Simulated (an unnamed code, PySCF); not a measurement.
acetate (C₂H₃O₂), SMILES CC(=O)[O-], charge -1.

Geometry: PBE0-D3(BJ)/def2-SVPD.

Estimates of the vertical detachment energy (IE) of the anion in eV. Rows of orbital energies are one-electron estimates, which approximate functionals can put far too low.

| level | IE |
|---|---|
| −ε(HOMO), −ε(LUMO), PBE0/def2-TZVPD (PySCF) | (withheld) |
| −ε(HOMO), −ε(LUMO), PBE/def2-TZVPD (PySCF) | -0.41 |
| ΔSCF, CAM-B3LYP/def2-SVPD (unnamed code), final states of multiplicity 2 | 3.77 |
| ΔSCF, PBE/def2-SVPD (unnamed code), final states of multiplicity 2 | 3.32 |

### Question
Some entries are withheld; supply them. (The exact figures need the calculation; the answer reports its results.)

### Answer

- −ε(HOMO), −ε(LUMO), PBE0/def2-TZVPD (PySCF), IE: 1.18

### Question
What vertical singlet–triplet gap does ΔSCF give with CAM-B3LYP/def2-SVPD (unnamed code) and with PBE/def2-SVPD (unnamed code)? (An estimate is asked for; the answer gives what the named calculation found.)

### Answer
5.47 and 4.84 eV (triplet above singlet where positive).
